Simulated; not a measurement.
In II, 48 electrons, occupied as [Kr] 4d10 5s2. Calculated with a radial shooting solver on a logarithmic mesh with Libxc functionals: scalar-relativistic Kohn-Sham, PBE, spin-polarised, spherical densities, finite nucleus; Fermi nuclear charge, rms radius 4.6156 fm.

Local quantities along the radius. ELF = 1/(1 + alpha^2) is the electron localisation function; alpha = (tau - tau_W)/tau_unif compares the Pauli kinetic energy density with that of the uniform gas (summed over spins); s = |grad rho|/(2 (3 pi^2)^(1/3) rho^(4/3)) is the reduced gradient; 4 pi r^2 rho is in e/bohr; -r V(r) is the screened charge that the Kohn-Sham potential of spin up presents (atomic units). tau is taken from the large components.

r (bohr),ELF,alpha,s,4 pi r^2 rho,-r V(r)
0.00285,0.999,0.02585,0.5342,8.569,48.34
0.003831,0.999,0.02915,0.5127,13.52,48.10
0.005151,0.999,0.03475,0.5057,20.65,47.77
0.006925,0.998,0.04444,0.5128,30.17,47.34
0.009237,0.996,0.06152,0.5345,41.23,46.78
0.01242,0.991,0.09611,0.5742,52.67,46.04
0.0167,0.971,0.1726,0.6331,60.97,45.09
0.02227,0.890,0.3515,0.7007,62.90,43.91
0.02994,0.618,0.7860,0.7293,58.58,42.40
0.04025,0.338,1.400,0.5904,54.38,40.53
0.05369,0.378,1.283,0.3460,59.52,38.35
0.07218,0.649,0.7349,0.2925,73.84,35.74
0.09705,0.757,0.5672,0.4125,80.08,32.68
0.1305,0.547,0.9097,0.5346,66.75,29.20
0.174,0.310,1.491,0.3734,54.93,25.48
0.234,0.571,0.8665,0.2183,62.48,21.59
0.3146,0.770,0.5470,0.4063,61.60,17.68
0.4195,0.540,0.9233,0.7040,36.12,14.10
0.5641,0.190,2.068,0.4426,19.39,10.68
0.7584,0.661,0.7156,0.2397,21.72,7.840
1.011,0.743,0.5884,0.4946,18.60,5.396
1.36,0.512,0.9765,0.7860,9.439,3.595
1.828,0.287,1.576,1.001,3.794,2.532
2.458,0.327,1.436,1.238,1.544,1.976
3.279,0.513,0.9749,1.979,0.5388,1.643
4.408,0.632,0.7628,4.170,0.1080,1.460
5.926,0.556,0.8934,11.96,0.009286,1.278
7.904,0.230,1.830,47.90,0.0002749,1.099

On this mesh the ELF has minima near r = 0.046, 0.17, 0.56, 2.1 bohr, which separate the shells, and maxima near 0.097 (0.76), 0.31 (0.77), 0.88 (0.76), 4.4 (0.63).

Run time: the run behind this needed 0.33 s of wall time on one thread (processor not recorded).
